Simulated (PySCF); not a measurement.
C4H12O2Si2.
Atom-mapped SMILES: `[SiH3:1][O:2][C@@H:3]1[CH2:4][SiH2:5][CH2:6][CH2:7][O:8]1`

Probes without a nucleus sit at each ring's centroid and 1 Å off its mean plane on both sides; NICS is minus the shielding there, NICSzz its component along the normal. Level: GIAO B97-2/pcSseg-1 (PySCF, non-relativistic, gas phase) on the PBE0-D3(BJ)/def2-SVP geometry, one conformer.

Ring bond lengths (Å): C3–C4 1.525, C4–Si5 1.888, Si5–C6 1.888, C6–C7 1.526, C7–O8 1.417, O8–C3 1.401.

Give the NICS values of each ring in ppm.

```tsv
ring	type	NICS(0)	NICS(1), two faces	NICS(1)zz, two faces	rms pucker (Å)	centre to ring atoms, mean (Å)
C3–C4–Si5–C6–C7–O8	6-membered ring with O and Si; formal bonds all single	-1.7	-1.5 / -1.3	3.2 / 3.6	0.23	1.55
```

What do they say, and how far can they be read as aromaticity?

- C3–C4–Si5–C6–C7–O8: mean NICS(1)zz 3.4 ppm, deshielded. C3, C4, Si5, C6, C7 have four or more neighbours, so the value isn't read as a sign of a π ring current.

What is the mean of the two in-plane components of NICS at the second NICS(1) probe listed for ring C3–C4–Si5–C6–C7–O8, 1 Å off the ring?

The isotropic value is a third of the trace: (3 × -1.3 − (3.6))/2 = -3.8 ppm.

Give the inner angles of the rings.

- C3–C4–Si5–C6–C7–O8: C3 114.0°, C4 110.8°, Si5 101.4°, C6 109.8°, C7 114.1°, O8 117.6°; sum 667.7° against 720° for a flat convex ring.

How shielded are the nuclei of the rings and their hydrogens (means over atoms taken as equivalent)?

```json
{"atoms": "C3", "environment": "sp3 carbon bearing two oxygens", "σ isotropic (ppm)": "86.5"}
{"atoms": "C4", "environment": "sp3 carbon bound to silicon", "σ isotropic (ppm)": "167.0"}
{"atoms": "Si5", "environment": "SiH2 silicon", "σ isotropic (ppm)": "406.8"}
{"atoms": "C6", "environment": "sp3 carbon bound to silicon", "σ isotropic (ppm)": "174.3"}
{"atoms": "C7", "environment": "sp3 carbon bound to oxygen", "σ isotropic (ppm)": "126.2"}
{"atoms": "O8", "environment": "cyclic ether oxygen", "σ isotropic (ppm)": "242.1"}
{"atoms": "H on C3", "environment": "methine hydrogen", "σ isotropic (ppm)": "26.12"}
{"atoms": "H on C4", "environment": "methylene hydrogen", "σ isotropic (ppm)": "30.44"}
{"atoms": "H on C4", "environment": "methylene hydrogen", "σ isotropic (ppm)": "30.37"}
{"atoms": "H on Si5", "environment": "Si–H hydrogen", "σ isotropic (ppm)": "27.44"}
{"atoms": "H on Si5", "environment": "Si–H hydrogen", "σ isotropic (ppm)": "27.10"}
{"atoms": "H on C6", "environment": "methylene hydrogen", "σ isotropic (ppm)": "30.85"}
{"atoms": "H on C6", "environment": "methylene hydrogen", "σ isotropic (ppm)": "30.31"}
{"atoms": "H on C7", "environment": "methylene hydrogen", "σ isotropic (ppm)": "27.61"}
```

The list is cut; further classes of hydrogen are left out.

How do the values depend on the level or the medium?

```json
{"level": "B97-2/pcSseg-1, gas", "NICS(0), C3–C4–Si5–C6–C7–O8": "-1.7", "mean NICS(1)zz, C3–C4–Si5–C6–C7–O8": "3.4"}
{"level": "PBE0/pcSseg-1, gas", "NICS(0), C3–C4–Si5–C6–C7–O8": "-1.8", "mean NICS(1)zz, C3–C4–Si5–C6–C7–O8": "3.4"}
{"level": "PBE0/pcSseg-1, IEF-PCM chloroform", "NICS(0), C3–C4–Si5–C6–C7–O8": "-1.7", "mean NICS(1)zz, C3–C4–Si5–C6–C7–O8": "3.4"}
{"level": "PBE0/pcSseg-1, IEF-PCM water", "NICS(0), C3–C4–Si5–C6–C7–O8": "-1.7", "mean NICS(1)zz, C3–C4–Si5–C6–C7–O8": "3.4"}
```

The geometry is the same throughout; the continuum's cavity takes Bondi-type radii × 1.2.

Hardware: Arm Neoverse N1, one thread, no GPU, shared host with 64 logical CPUs at a one-minute load of 61. Cost: 68 s of wall time, 0.99 GiB resident at most. This is the whole shielding run at B97-2/pcSseg-1, SCF included.
